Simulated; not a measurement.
Reaction (cleavage of the Si–B bond): `CB[SiH3]` + `OC(F)(F)F` → `FC(F)(F)O[SiH3]` + `BC`

Isolated molecules relaxed with PBE0-D4/def2-TZVP; ΔE leaves out vibrations. CCSD(T)/CBS is the MP2 limit (def2-TZVPP, def2-QZVPP) plus CCSD(T) − MP2 in def2-TZVPP, frozen cores. This one scheme is used for every species. Functionals use def2-TZVPP. One conformer a species, not always the lowest.

CCSD(T)/CBS gives -102.0 kJ/mol.

(1) Another level gave -102.5 kJ/mol. Which?
A. PBE-D4/def2-TZVPP
B. r2SCANh/def2-TZVPP
C. PBE0/def2-TZVPP
D. RPA@PBE/def2-TZVPP

Largest T1 diagnostic among the species: 0.012.

Answers

(1) D. RPA@PBE/def2-TZVPP -102.5, PBE-D4 -78.0, r2SCANh -96.1, PBE0 -84.5 kJ/mol.

From BLYP to BHLYP (50 % exact exchange), in def2-TZVPP and without D4, ΔE moves by −14.9 kJ/mol. In def2-TZVPP, CCSD(T) changes the Hartree–Fock value by +22.5 kJ/mol (the triples alone add +2.6 kJ/mol) and MP2 changes it by +13.9 kJ/mol.

CCSD(T)/CBS has its own doubt, a few kJ/mol and more with outer-core shells, so smaller differences from it don't rank the levels.

Wall times of runs on species here (6 to 10 atoms): PBE-D4/def2-TZVPP single point (4 runs), 1.4 to 2.7 s each; PBE0-D4/def2-TZVP vibrational analysis (4 runs), 38 s to 2.3 min each. They ran on 2 to 4 threads of Arm Neoverse V1 (where recorded). Some hosts were shared with other jobs. The program was a development build.
